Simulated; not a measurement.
Results of a calculation; reference values are marked as such.
Th29+, configuration [Kr] 4d10 4f14 5s1. Level of theory: scalar-relativistic Kohn-Sham, LB94 model potential, spin-polarised, spherical densities, finite nucleus; open shells are filled with parallel spins first (spin-orbit coupling, left out, can overturn this in heavy ions); Fermi nuclear charge, rms radius 5.7848 fm (a radial shooting solver on a logarithmic mesh with Libxc functionals).

Unscreened Slater integrals over Kohn-Sham orbitals (eV). They are taken over the spin-up orbitals.

integral,value
"F0(5s,5s)",38.446
"F0(5s,4f)",45.947
"G3(5s,4f)",5.5360
"F0(5s,4d)",45.765
"G2(5s,4d)",5.5513
"F0(5s,4p)",46.045
"G1(5s,4p)",4.5597
"F0(4f,4f)",69.444
"F2(4f,4f)",36.019
"F4(4f,4f)",23.305
"F6(4f,4f)",16.984
"F0(4f,4d)",67.795
"F2(4f,4d)",33.819
"F4(4f,4d)",21.944
"G1(4f,4d)",36.887
"G3(4f,4d)",24.619
"G5(4f,4d)",17.838
"F0(4f,4p)",68.836
"F2(4f,4p)",34.858
"G2(4f,4p)",29.139
"G4(4f,4p)",20.880
"F0(4d,4d)",67.177
"F2(4d,4d)",34.316
"F4(4d,4d)",23.193
"F0(4d,4p)",68.099
"F2(4d,4p)",35.034
"G1(4d,4p)",44.114
"G3(4d,4p)",27.962
"F0(4p,4p)",69.194
"F2(4p,4p)",36.174

Cost: the calculation behind this took 0.25 s of wall time on one thread (processor not recorded).
